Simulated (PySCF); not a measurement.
What settings do to a single point of [Pb(SH)3]−

The sound run of [Pb(SH)3]− (singlet) uses PySCF 2.14.0, RKS PBE, Pb def2-SVP with ECP60, S def2-SVP, H def2-SVP; non-relativistic Hamiltonian with scalar-relativistic core potentials where named; density fitting; no spin-orbit coupling, grid (50, 194), threshold 1e-8 Eh and 55 cycles, at the relaxed geometry:

```xyz
7

Pb    0.0000    0.0000    0.6034
S     2.3357   -0.3755   -0.7083
H     2.9458    0.5406    0.0996
S    -0.8426    2.2105   -0.7083
H    -1.9411    2.2809    0.0996
S    -1.4931   -1.8350   -0.7083
H    -1.0048   -2.8215    0.0996
```

There Pb1 has a Mulliken charge of 0.22 e and the dipole about the centre of mass is 5.68 D. Each run below changes one thing and starts from free metal ions and neutral atoms unless it says otherwise; with 55 cycles, smearing, a level shift and second-order steps follow where DIIS fails, and their cycles count. Energy shifts count from the sound run.

```tsv
change	outcome	cycles	energy shift (eV)	largest force component (eV/Å)	charge on Pb1 (e)	dipole about the centre of mass (D)
cycle limit 5	not converged	5	–	–	–	–
threshold 0.0001	converged	8	0.0003	0.01	0.23	5.75
```

One further run converged with energy shift (eV) 7.46, largest force component (eV/Å) 0.52, charge on Pb1 (e) 0.24, dipole about the centre of mass (D) 5.54. Which change was it?
A. grid (15, 26)
B. start from a density of up to 30 smeared cycles (not counted)
C. all coordinates × 1.05

A.

And the other changes listed?


| change | outcome | cycles | energy shift (eV) | largest force component (eV/Å) | charge on Pb1 (e) | dipole about the centre of mass (D) |
| --- | --- | --- | --- | --- | --- | --- |
| start from a density of up to 30 smeared cycles (not counted) | converged | 7 | 0.0000 | 0.01 | 0.22 | 5.68 |
| all coordinates × 1.05 | converged | 12 | 0.30 | 1.16 | 0.26 | 6.29 |

Unsound on purpose, so not properties of the compound: grid (15, 26).

Forces carry noise of the integration grid, about 0.01 to 0.03 eV/Å.

Cost: 7 timed runs behind this (inputs of 7 atoms; 1 unconverged or failed) lasted 1.2 to 44 s of wall time each (median 3.2 s), on 2 threads of Arm Neoverse V1. The hosts were shared, so the times are rough.
